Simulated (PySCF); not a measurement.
**Es⁸³⁺: ionisation energy**

Es⁸³⁺ [Ne] 3s2 3p4 [3p1/2^2 3p3/2^2, M_J = 2] → Es⁸⁴⁺ [Ne] 3s2 3p3 [3p1/2^2 3p3/2^1, M_J = 3/2], as a difference of total energies. All numbers are calculated (PySCF 2.14, the two-component X2C-1e Hamiltonian, in an even-tempered Gaussian basis (17 s from 36 bohr⁻², ratio 2.4; 15 p from 46 bohr⁻², ratio 2.4; 4 d from 160 bohr⁻², ratio 2.6; 4 f from 230 bohr⁻², ratio 2.6)). Correlated levels: 1s2 frozen; the 50 highest virtual spinors dropped. "Screened" scales the spin-orbit matrix elements by Boettger's factors to mimic the two-electron term; Breit and QED terms are absent.

```
                    method  ionisation energy (eV)
           GHF (spin-free)                 12310.7
          GMP2 (spin-free)                 12312.2
 GHF (screened spin-orbit)                 11941.5
GMP2 (screened spin-orbit)                 11942.3
```

Breit and QED terms and the two-electron picture change are absent.

The spin-free rows relax to the high-spin LS determinant and lack the spin-orbit shift.

The labels give the starting determinants; with spin-orbit coupling the two ends relaxed to ⟨J²⟩ = 6.00, ⟨L²⟩ = 3.45, ⟨S²⟩ = 1.49 and ⟨J²⟩ = 3.75, ⟨L²⟩ = 2.74, ⟨S²⟩ = 1.54.

For comparison: 11930 ± 190 eV (theoretical estimate listed by NIST; NIST Atomic Spectra Database, ionization energies).
